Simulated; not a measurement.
Basis-set extrapolation for C₃H₇BS (`CB(C)C=S`) (PBE0-D4/def2-TZVP geometry, frozen core). Multiplicity 1, RHF reference.

|  | def2-TZVPP | def2-QZVPP |
| --- | --- | --- |
| HF | -539.945411 | -539.963128 |
| MP2 correlation | -0.779049 | -0.832220 |
| CCSD(T) correlation | -0.871711 | not run |

Energies in hartree. Use E(X) = E(∞) + A·exp(−7.88·√X) for Hartree–Fock and E(X) = E(∞) + B·X^(−2.97) for correlation, with X = 3 and 4, and add CCSD(T) minus MP2 of the smaller set to the MP2 limit.

Problem. What is the CCSD(T) energy at the basis-set limit?

Solution. HF limit: -539.963128 + (-0.017717) × 0.13774 = -539.96557. MP2 limit: -0.832220 + (-0.053171) × 0.74074 = -0.87161. Higher-order term: -0.871711 − (-0.779049) = -0.09266. Total: -540.92984 hartree, 295.9 kJ/mol below CCSD(T)/def2-TZVPP.

Wall-clock times of runs on this molecule (12 atoms): PBE0-D4/def2-TZVPP single point, 3.1 s; PBE0-D4/def2-TZVP relaxation, 3.9 min. They ran on 4 threads of Arm Neoverse V1. The hosts were shared with other jobs. The program was a development build.
